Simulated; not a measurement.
Program: an electronic-structure code.

input.yaml

```yaml
crystal:
  periodic: [false, false, false]
  atoms:
    - { symbol: C, position_ang: [-0.910538, 1.078592, -0.027356] }
    - { symbol: C, position_ang: [0.374201, 0.759074, -0.228533] }
    - { symbol: In, position_ang: [0.918995, -1.272328, 0.064257] }
    - { symbol: F, position_ang: [-0.773355, -2.157078, 0.588468] }
    - { symbol: H, position_ang: [-1.646552, 0.324387, 0.274456] }
    - { symbol: H, position_ang: [-1.281777, 2.10414, -0.154953] }
    - { symbol: H, position_ang: [1.08949, 1.53291, -0.529998] }
    - { symbol: H, position_ang: [2.229526, -2.369706, 0.01366] }
basis:
  gaussian: { orbitals: def2-SVP }
hamiltonian:
  xc: pbe0
neb:
  order_check: false
  images: 7
  f_tol: 0.2
  max_iterations: 8
  final_atoms:
    - { symbol: C, position_ang: [-1.06465434, 1.14136574, 0.00949207] }
    - { symbol: C, position_ang: [0.17419026, 0.67179539, -0.18243275] }
    - { symbol: In, position_ang: [0.69186972, -1.37017277, 0.12933114] }
    - { symbol: F, position_ang: [2.59358731, -1.72579519, -0.25821678] }
    - { symbol: H, position_ang: [-1.8956564, 0.50673777, 0.34032344] }
    - { symbol: H, position_ang: [-1.31819789, 2.1967319, -0.15690634] }
    - { symbol: H, position_ang: [0.95718118, 1.36361482, -0.51613454] }
    - { symbol: H, position_ang: [-0.13832985, -2.78428665, 0.63454476] }
  initial_path: idpp
  relax_end_points: true
```

Command:

```bash
$ dft run input.yaml --threads 1 --pin off --max-ram 2048MiB --backend cpu --events-out ev --progress --plain --runs-dir out
```

Q: What happens when this is run?

A: The input was rejected before any iteration.

```
Error: invalid value for `basis.gaussian`: such a run doesn't read neb.relax_end_points; remove what it names
```

Time and hardware: the PBE0/def2-SVP path search behind this (8 atoms in its input) lasted 0.03 s of wall time on one thread of Arm Neoverse V1. The host was shared with other jobs. The program was a development build.
